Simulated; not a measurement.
Reaction: CH2NO+ (SMILES [NH2+]=C=O) → CH2NO+ (SMILES N=C=[OH+])
Each species at its own B3LYP-D3(BJ)/def2-TZVP minimum, one conformer.

Property: isomerisation energy (enthalpy at 298 K, B3LYP-D3(BJ) rigid-rotor harmonic-oscillator terms), in kJ/mol. Open shells are spin-unrestricted; no spin-orbit coupling. CBS(X,Y): correlation extrapolated as X^-3, Hartree-Fock from the larger set (Q,5: extrapolated as (X+1)exp(-9√X)). A bracket is a step between two methods taken in the basis named. The functionals are non-relativistic, so their misses hold any scalar relativity. Double hybrids freeze cores in their MP2 part. 'core' is core correlation in cc-pwCVTZ, 'X2C' scalar relativity in cc-pVTZ-DK, both at CCSD(T).

CCSD(T)/CBS(cc-pVQZ,cc-pV5Z) + [CCSDT(Q) - CCSD(T)]/cc-pVTZ + core + X2C gives 66.7 kJ/mol.

**Question.** How far off this value is PBE/def2-TZVPD, in which direction, and which of these levels come nearer: B3LYP/def2-TZVPD, B2PLYP/def2-TZVPD, CCSD(T)/CBS(cc-pVQZ,cc-pV5Z) + core + X2C?

**Answer.** PBE gives 69.5 kJ/mol, 2.8 kJ/mol above it. Differences of the others: B3LYP/def2-TZVPD 0.2; B2PLYP/def2-TZVPD 2.4; CCSD(T)/CBS(cc-pVQZ,cc-pV5Z) + core + X2C -0.4 kJ/mol. Nearer than PBE: B3LYP/def2-TZVPD, B2PLYP/def2-TZVPD, CCSD(T)/CBS(cc-pVQZ,cc-pV5Z) + core + X2C.
